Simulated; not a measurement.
All-electron atom: I2+ in [Kr] 4d10 5s2 5p3 (the NIST ground configuration).

Calculated with a radial shooting solver on a logarithmic mesh with Libxc functionals: scalar-relativistic Kohn-Sham, BLYP, spin-polarised, spherical densities, finite nucleus; open shells are filled with parallel spins first (spin-orbit coupling, left out, can overturn this in heavy ions); Fermi nuclear charge, rms radius 4.75 fm.

Energy parts (eV):
| part | energy |
|---|---|
| total | -193629.785 |
| kinetic | 203241.901 |
| electron-nucleus | -467470.000 |
| Hartree | 75526.902 |
| exchange-correlation | -4928.587 |

Orbitals (lengths in bohr, moments of r in powers of bohr; <r^-3> diverges for s and p1/2):
| orbital | occ. | eigenvalue (eV) | <r^-3> | <1/r> | <r^4> |
|---|---|---|---|---|---|
| 1s up | 1 | -33007.69 | - | 56.83 | 2.642e-06 |
| 1s down | 1 | -33007.57 | - | 56.83 | 2.642e-06 |
| 2s up | 1 | -5116.995 | - | 13.02 | 0.0004502 |
| 2s down | 1 | -5116.940 | - | 13.02 | 0.0004502 |
| 2p up | 3 | -4595.381 | 5774 | 12.46 | 0.0003254 |
| 2p down | 3 | -4595.283 | 5774 | 12.46 | 0.0003254 |
| 3s up | 1 | -1048.619 | - | 4.667 | 0.01934 |
| 3s down | 1 | -1048.516 | - | 4.667 | 0.01934 |
| 3p up | 3 | -879.5864 | 1103 | 4.437 | 0.02032 |
| 3p down | 3 | -879.4688 | 1103 | 4.437 | 0.02031 |
| 3d up | 5 | -626.2494 | 152.0 | 4.200 | 0.01775 |
| 3d down | 5 | -626.1367 | 152.0 | 4.200 | 0.01774 |
| 4s up | 1 | -200.5816 | - | 1.888 | 0.5633 |
| 4s down | 1 | -200.3338 | - | 1.888 | 0.5620 |
| 4p up | 3 | -147.5741 | 216.0 | 1.728 | 0.7794 |
| 4p down | 3 | -147.3189 | 216.0 | 1.729 | 0.7741 |
| 4d up | 5 | -70.3279 | 22.37 | 1.442 | 1.693 |
| 4d down | 5 | -69.9421 | 22.52 | 1.447 | 1.639 |
| 5s up | 1 | -36.6724 | - | 0.6938 | 22.99 |
| 5s down | 1 | -34.6479 | - | 0.6988 | 23.37 |
| 5p up | 3 | -25.1484 | 25.65 | 0.5847 | 44.87 |
| 5p down | 0 | -23.1024 | 25.34 | 0.5790 | 49.42 |

The highest occupied level is 5p up at -25.148 eV. The electron density at the nucleus is 2.571e+05 e/bohr^3 (large components only).

The run behind this took 0.3 s of wall time on one thread (processor not recorded).
